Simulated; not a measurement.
Input for Al2(mu-Cl)2(F)4 (Al2Cl2F4), SMILES [F][Al]([Cl])[F].[F][Al]([Cl])[F] (of the two monomers; the molecule is their bridged dimer), neutral, multiplicity 1, B3LYP-D3(BJ)/def2-SVP.

Input:
```yaml
crystal:
  periodic: [false, false, false]
  atoms:
    - {symbol: Al, position_ang: [0.00000000, -0.00000000, 1.46009174]}
    - {symbol: Al, position_ang: [-0.00000000, 0.00000000, -1.46009174]}
    - {symbol: Cl, position_ang: [-0.00000001, -1.60116812, 0.00000001]}
    - {symbol: F, position_ang: [-1.44074584, 0.00000002, 2.24167067]}
    - {symbol: F, position_ang: [1.44074584, -0.00000001, 2.24167066]}
    - {symbol: Cl, position_ang: [0.00000001, 1.60116812, -0.00000001]}
    - {symbol: F, position_ang: [-1.44074584, 0.00000001, -2.24167066]}
    - {symbol: F, position_ang: [1.44074584, -0.00000002, -2.24167067]}
basis:
  gaussian:
    orbitals: def2-SVP
hamiltonian:
  xc: b3lyp
  dispersion: d3bj
relax: {f_tol: 0.002, max_steps: 200}
```

Program output:

```
WARN dft: RAYON_NUM_THREADS=1 ignored (pool sized by the plan → 1); use --threads N
Functional definition: B3LYP
integrals: 0.09 GiB planned
1228 factors; integrals over basis functions are off by at most 2.7e-4 eV
mean field: 0.83 GiB planned
mean field evaluation 1: about -49092.4781 eV, gradient 7.1e1 eV
mean field evaluation 2: about -49075.3671 eV, gradient 1.3e2 eV
mean field evaluation 4: about -49100.3991 eV, gradient 1.5e0 eV
mean field evaluation 8: about -49100.4277 eV, gradient 9.8e-3 eV
mean field -49100.42765554 eV, -1804.4074348758 hartree, gradient 1.9e-5 eV, S^2 0.000000; 0 other end points of the search recorded, 0 dependent functions left out
the calculation of the forces begins
reference -49100.42794159 eV, -1804.4074453881 hartree; 48, 48 occupied and 80, 80 virtual orbitals, 1228 factors
relax step   1: F+E_penalty+E_count = -49100.93389672 eV  Δ(F+E_penalty+E_count) = +0.000e0 eV  max|allowed force component| = 1.682e0 eV/Å  Δτ_max = 0.0000 Å  (25 SCF iters, accepted)
these checks for a lower state are left out or cut short: starts, cluster_reference, orbital_swaps, neighbouring_geometries, increment
integrals: 0.09 GiB planned
1228 factors; integrals over basis functions are off by at most 2.9e-4 eV
mean field: 0.83 GiB planned
mean field evaluation 16: about -49100.6753 eV, gradient 6.8e-2 eV
mean field -49100.69924821 eV, -1804.4174157222 hartree, gradient 7.6e-6 eV, S^2 0.000000; 0 other end points of the search recorded, 0 dependent functions left out
the calculation of the forces begins
reference -49100.69953540 eV, -1804.4174262766 hartree; 48, 48 occupied and 80, 80 virtual orbitals, 1228 factors
relax step   2: F+E_penalty+E_count = -49101.19162154 eV  Δ(F+E_penalty+E_count) = -2.577e-1 eV  max|allowed force component| = 6.845e-1 eV/Å  Δτ_max = 0.1032 Å  (28 SCF iters, accepted)
these checks for a lower state are left out or cut short: starts, cluster_reference, orbital_swaps, neighbouring_geometries, increment
integrals: 0.09 GiB planned
1228 factors; integrals over basis functions are off by at most 3.0e-4 eV
mean field: 0.83 GiB planned
mean field -49100.74189651 eV, -1804.4189830186 hartree, gradient 8.3e-6 eV, S^2 0.000000; 0 other end points of the search recorded, 0 dependent functions left out
the calculation of the forces begins
reference -49100.74218383 eV, -1804.4189935775 hartree; 48, 48 occupied and 80, 80 virtual orbitals, 1228 factors
relax step   3: F+E_penalty+E_count = -49101.22780889 eV  Δ(F+E_penalty+E_count) = -3.619e-2 eV  max|allowed force component| = 5.689e-2 eV/Å  Δτ_max = 0.0454 Å  (29 SCF iters, accepted)
these checks for a lower state are left out or cut short: starts, cluster_reference, orbital_swaps, neighbouring_geometries, increment
integrals: 0.09 GiB planned
1228 factors; integrals over basis functions are off by at most 3.0e-4 eV
mean field: 0.83 GiB planned
mean field evaluation 32: about -49100.7219 eV, gradient 2.4e-3 eV
mean field -49100.74469792 eV, -1804.4190859685 hartree, gradient 9.5e-6 eV, S^2 0.000000; 0 other end points of the search recorded, 0 dependent functions left out
the calculation of the forces begins
reference -49100.74498555 eV, -1804.4190965386 hartree; 48, 48 occupied and 80, 80 virtual orbitals, 1228 factors
relax step   4: F+E_penalty+E_count = -49101.22960657 eV  Δ(F+E_penalty+E_count) = -1.798e-3 eV  max|allowed force component| = 2.425e-2 eV/Å  Δτ_max = 0.0172 Å  (29 SCF iters, accepted)
these checks for a lower state are left out or cut short: starts, cluster_reference, orbital_swaps, neighbouring_geometries, increment
integrals: 0.09 GiB planned
1228 factors; integrals over basis functions are off by at most 3.0e-4 eV
mean field: 0.83 GiB planned
mean field -49100.74452088 eV, -1804.4190794624 hartree, gradient 2.1e-5 eV, S^2 0.000000; 0 other end points of the search recorded, 0 dependent functions left out
the calculation of the forces begins
reference -49100.74480838 eV, -1804.4190900276 hartree; 48, 48 occupied and 80, 80 virtual orbitals, 1228 factors
relax step   5: F+E_penalty+E_count = -49101.22964652 eV  Δ(F+E_penalty+E_count) = -3.995e-5 eV  max|allowed force component| = 3.982e-2 eV/Å  Δτ_max = 0.0041 Å  (24 SCF iters, accepted)
these checks for a lower state are left out or cut short: starts, cluster_reference, orbital_swaps, neighbouring_geometries, increment
integrals: 0.09 GiB planned
1228 factors; integrals over basis functions are off by at most 3.0e-4 eV
mean field: 0.83 GiB planned
mean field -49100.74457229 eV, -1804.4190813518 hartree, gradient 7.7e-6 eV, S^2 0.000000; 0 other end points of the search recorded, 0 dependent functions left out
the calculation of the forces begins
reference -49100.74485985 eV, -1804.4190919192 hartree; 48, 48 occupied and 80, 80 virtual orbitals, 1228 factors
relax step   6: F+E_penalty+E_count = -49101.22970631 eV  Δ(F+E_penalty+E_count) = -5.979e-5 eV  max|allowed force component| = 4.087e-3 eV/Å  Δτ_max = 0.0007 Å  (24 SCF iters, accepted)
these checks for a lower state are left out or cut short: starts, cluster_reference, orbital_swaps, neighbouring_geometries, increment
integrals: 0.09 GiB planned
1228 factors; integrals over basis functions are off by at most 3.0e-4 eV
mean field: 0.83 GiB planned
mean field -49100.74452617 eV, -1804.4190796569 hartree, gradient 3.6e-5 eV, S^2 0.000000; 0 other end points of the search recorded, 0 dependent functions left out
the calculation of the forces begins
reference -49100.74481375 eV, -1804.4190902253 hartree; 48, 48 occupied and 80, 80 virtual orbitals, 1228 factors
relax step   7: F+E_penalty+E_count = -49101.22971377 eV  Δ(F+E_penalty+E_count) = -7.463e-6 eV  max|allowed force component| = 2.853e-4 eV/Å  Δτ_max = 0.0012 Å  (21 SCF iters, accepted)
integrals: 0.09 GiB planned
1228 factors; integrals over basis functions are off by at most 3.0e-4 eV
mean field: 0.83 GiB planned
mean field evaluation 64: about -49100.7218 eV, gradient 2.6e-1 eV
mean field -49100.74452617 eV, -1804.4190796569 hartree, gradient 3.6e-5 eV, S^2 0.000000; 1 other end points of the search recorded, 0 dependent functions left out
the calculation of the forces begins
reference -49100.74481375 eV, -1804.4190902253 hartree; 48, 48 occupied and 80, 80 virtual orbitals, 1228 factors
Total energy: -49101.23000135 eV, -1804.4369205406 hartree
Atom 0 at     0.000000    -0.000000     1.580854 Å, force    -0.000000    -0.000000    -0.000081 eV/Å
Atom 1 at    -0.000000    -0.000000    -1.580854 Å, force     0.000000    -0.000000     0.000081 eV/Å
Atom 2 at    -0.000000    -1.637031     0.000000 Å, force    -0.000000    -0.000144     0.000000 eV/Å
Atom 3 at    -1.448785     0.000000     2.372854 Å, force    -0.000285    -0.000000    -0.000056 eV/Å
Atom 4 at     1.448785    -0.000000     2.372854 Å, force     0.000285     0.000000    -0.000056 eV/Å
Atom 5 at     0.000000     1.637031    -0.000000 Å, force    -0.000000     0.000144    -0.000000 eV/Å
Atom 6 at    -1.448785     0.000000    -2.372854 Å, force    -0.000285     0.000000     0.000056 eV/Å
Atom 7 at     1.448785    -0.000000    -2.372854 Å, force     0.000285     0.000000     0.000056 eV/Å
Dipole moment:     0.000000    -0.000000    -0.000000 e Å
```

The run converged.

Cost: very roughly 40 core-seconds.
